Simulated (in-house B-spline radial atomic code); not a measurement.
A radial electron density 4πr²n(r) was computed for an atom or ion in its tabulated ground configuration with a B-spline radial code for spherical atoms; method: Dirac-Hartree-Fock, average of configuration. Columns: r (bohr), 4πr²n(r) (electrons per bohr), bar.

```
0.000442    4.257 #
0.000543    5.826 ##
0.000667    7.931 ##
 0.00082    10.74 ###
 0.00101     14.5 ####
 0.00124    19.32 #####
 0.00152    25.46 #######
 0.00187    33.33 #########
  0.0023    43.03 ############
 0.00282    54.43 ###############
 0.00347    67.74 ###################
 0.00427    82.24 #######################
 0.00524    96.69 ###########################
 0.00644    109.8 ###############################
 0.00792    119.7 #################################
 0.00973    124.4 ###################################
   0.012    123.2 ##################################
  0.0147    117.6 #################################
  0.0181    111.4 ###############################
  0.0222    110.5 ###############################
  0.0273    119.5 #################################
  0.0335      137 ######################################
  0.0412    154.1 ###########################################
  0.0506    158.2 ############################################
  0.0622    145.4 ########################################
  0.0764    128.9 ####################################
  0.0939    128.5 ####################################
   0.115    144.1 ########################################
   0.142      149 #########################################
   0.174      124 ##################################
   0.214    92.33 ##########################
   0.263    89.11 #########################
   0.324    102.2 ############################
   0.398    93.57 ##########################
   0.489    62.47 #################
   0.601    37.42 ##########
   0.738    28.67 ########
   0.907     24.2 #######
    1.11    16.44 #####
    1.37    7.775 ##
    1.68    2.586 #
    2.07   0.5372 
    2.54  0.06719 
    3.12  0.00422 
    3.84 0.0001086
```

(1) Which atom or ion is it?
A. At8+
B. Po8+
C. Bi8+
D. Po9+

Results:

(1) B. The area under the curve, ∫4πr²n dr = ∫r·4πr²n d(ln r) on this logarithmic grid, is 76 electrons, which only this option has. The configuration is [Xe] 4f14 5d8.

A run of the calculation behind this took 2.3 s of wall time on one thread (processor not recorded).
